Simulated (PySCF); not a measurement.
Calculated NMR parameters of pivaloyl fluoride

```yaml
Formula: C5H9FO
SMILES: CC(C)(C)C(=O)F
Degrees_of_unsaturation: 1
Carbon_signals: 3
Proton_signals: 1
```

Atoms are numbered as in `[CH3:1][C:2]([CH3:3])([CH3:4])[C:5](=[O:6])[F:7]` (H(Xn): hydrogen on atom n).

PySCF 2.14.0 with density-fitted response routines calculation with geometry from PBE0-D3(BJ)/def2-TZVP and B97-2/pcSseg-2 with gauge-including orbitals; equivalent nuclei averaged, one conformer, relativity neglected, isolated molecule.

δ = σ(ref) − σ, references computed at the same level: TMS for 1H (σref 31.64) and 13C (σref 185.38); 19F (σref 175.98) vs CFCl3; 17O (σref 327.66) vs H2O.

| carbon | δC, type | δH (multiplicity) | HMBC from (2–3 bonds) | span of the C tensor (ppm) |
| --- | --- | --- | --- | --- |
| C1/C3/C4 | 28.7, CH3 | 1.24 (s) | H(C1)/H(C3)/H(C4) | 43 |
| C2 | 42.6, C | – | H(C1)/H(C3)/H(C4) | 28 |
| C5 | 178.1, C | – | H(C1)/H(C3)/H(C4) | 214 |

Other nuclei:
| atoms | nucleus | environment | δ (ppm) | σ (ppm) |
| --- | --- | --- | --- | --- |
| F7 | 19F | fluorine bonded to C | 24.4 | 151.6 |
| O6 | 17O | carbonyl oxygen | 423.2 | -95.6 |

1. Carbon types of the structure: 2 × C, 3 × CH3, which accounts for all hydrogens.
2. δC 178.1: carbonyl carbon.
3. δC 42.6: quaternary sp3 carbon α to a carbonyl; the adjacent C=O deshields it moderately.
4. δC 28.7: methyl carbon; saturated and bonded to C and H only.
5. δH 1.24: hydrogen on a methyl carbon.

Splittings by 19F in the carbon and heteronuclear signals aren't shown, as no couplings were computed. Shifts are as computed. Against solution values, carbons near 30 ppm lie about +3 ppm off and those near 130 ppm about +7 ppm. Of 1211 compounds with measured shifts, 218 miss one by over three times the rms of a fit or turn the order of signals round; such compounds aren't used in these exercises. Unscaled 19F shifts against computed CFCl3 carry errors that often reach 10 to 50 ppm. Unscaled 17O shifts of doubly bonded oxygen tend to come out too high, by tens of ppm or more. Experimental scales use liquid or dissolved standards, which lie at an offset from isolated H2O (liquid H2O: subtract about 36 ppm).

Timing: the B97-2/pcSseg-2 NMR shielding run behind this (16 atoms in its input) took 47 s on one thread of AMD EPYC 9R45, with a peak memory of 1.8 GiB. The host was shared, so the time is rough.
